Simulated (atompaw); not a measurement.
# Building the PAW (atompaw) potential for thallium (PBE, scalar-relativistic).

The input file (atompaw 4.2.0.5):

```
Tl 81
GGA-PBE scalarrelativistic loggrid 2001 logderivrange -3 5 201
6 6 5 4 0 0
6 1 0.75
0 0 0
c
c
c
c
c
v
c
c
c
c
v
c
c
c
c
2
3.00 2.35 2.00 1.80
y
3.55
n
y
1.1
n
y
0.35
n
bloechl besselshape
3 0 troulliermartins
PWSCFOUT
UPFDX 0.0125d0 UPFXMIN -7.d0 UPFZMESH 81.d0
END
```

Command:

```bash
atompaw < Tl.input > Tl.log
```

Resulting log (summary file):

```
[... start of the log left out ...]
 Completed calculations for Tl (SC)

 Exchange-correlation type: GGA, Perdew-Burke-Ernzerhof

 Radial integration grid is logarithmic
 r0 =   8.4913029E-05 h =   6.8779554E-03   n =      2001 rmax =   8.0000000E+01

 Scalar relativistic calculation

 SCatom converged in   1 iterations
   nz     =  81.00
   delta  =       1.237819446427E-17

 Valence Electron Orbital energies:
  n  l      occupancy      energy
   6  0      2.0000000E+00 -8.1513942E-01
   6  1      7.5000000E-01 -2.7132430E-01

 Total energy
   Total                    :   -40491.83689366970066
   Valence                  :     -758.48329879705227

 PAW parameters:
       lmax =            2
         rc =    3.0078175870715467
        irc =         1524
   rc_shape =    2.3642920688436675
    rc_vloc =    2.0045132557956769
    rc_core =    1.8080109746880402

iter nodes cp cpmin cpmax 999 1 -1.7364626E+00 -1.0000000E+02 -8.7879921E-01
iter nodes del 999 1 3.5160050457608989
bsolv iter cp 1000 -1.0867254630654497
iter nodes cp cpmin cpmax 1000 1 -1.0867255E+00 -1.0000000E+02 -8.7879921E-01
iter nodes del 1000 1 0.74266420995565940
terminating projector 1000
```

The run stopped because the iteration for the Blöchl projector did not settle.

The run took about 9.9 s on one core of a shared server CPU.
